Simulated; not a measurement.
Reactions of CH6FGeNO (`[CH3][Ge]([NH2])([OH])[F]`).

Computed with an electronic-structure code on PBE0-D4/def2-TZVP structures; ΔE is electronic, products minus reactants. CCSD(T)/CBS is the MP2 limit (def2-TZVPP, def2-QZVPP) plus CCSD(T) − MP2 in def2-TZVPP, frozen cores. This one scheme is used for every species. DFT in def2-TZVPP. def2 core potentials past Kr. For Br, Cd, Ge, In, Mo outer-core shells are correlated without core-valence functions, which leaves a few kJ/mol of doubt a bond. Scalar relativity is left out up to krypton. One conformer a species, not always the lowest.

```json
{"reaction": "`[CH3][Ge]([NH2])([OH])[F]` + `C[SiH]` → `[NH2][GeH]([OH])[F]` + `C[Si]C`", "CCSD(T)/CBS(def2) (kJ/mol)": "0"}
{"reaction": "`[CH3][Ge]([NH2])([OH])[F]` + `CO[Si](N)(F)Cl` → `CN[Si](F)(Cl)OC` + `[NH2][GeH]([OH])[F]`", "CCSD(T)/CBS(def2) (kJ/mol)": "87"}
{"reaction": "`[CH3][Ge]([NH2])([OH])[F]` + `[NH]=[Mo](=[NH])([NH2])[Cl]` → `[CH3][Ge]([NH2])([F])[Cl]` + `[NH]=[Mo](=[NH])([NH2])[OH]`", "CCSD(T)/CBS(def2) (kJ/mol)": "23"}
{"reaction": "`[CH3][Ge]([NH2])([OH])[F]` + `[F][Cd][Br]` → `[CH3][Ge]([OH])([F])[F]` + `[NH2][Cd][Br]`", "CCSD(T)/CBS(def2) (kJ/mol)": "?"}
{"reaction": "`[CH3][Ge]([NH2])([OH])[F]` + `NC[SiH2]Cl` → `CNC[SiH2]Cl` + `[NH2][GeH]([OH])[F]`", "CCSD(T)/CBS(def2) (kJ/mol)": "?"}
{"reaction": "`[CH3][Ge]([NH2])([OH])[F]` + `[NH2][In]([SH])[Br]` → `[NH2][Ge]([NH2])([OH])[F]` + `[CH3][In]([SH])[Br]`", "CCSD(T)/CBS(def2) (kJ/mol)": "-8"}
```

Q: Fill in the missing values. (An estimate is asked.)

A: The calculation gave: `[CH3][Ge]([NH2])([OH])[F]` + `[F][Cd][Br]` → `[CH3][Ge]([OH])([F])[F]` + `[NH2][Cd][Br]`: -15.5 kJ/mol; `[CH3][Ge]([NH2])([OH])[F]` + `NC[SiH2]Cl` → `CNC[SiH2]Cl` + `[NH2][GeH]([OH])[F]`: +79.5 kJ/mol.

Largest T1 diagnostic: 0.022, for `[NH]=[Mo](=[NH])([NH2])[OH]`.

Wall-clock times of runs on species here (3 to 14 atoms): PBE0-D4/def2-TZVPP single point (17 runs), 0.9 to 8.6 s each on 2 to 4 threads, plus one NVIDIA H100 GPU for one of the runs; CCSD(T)/def2-QZVPP single point, 3.9 min on 2 threads. They ran on various AMD EPYC, Arm Neoverse and Intel Xeon processors (where recorded). Some hosts and some GPUs were shared with other jobs. The program was a development build.
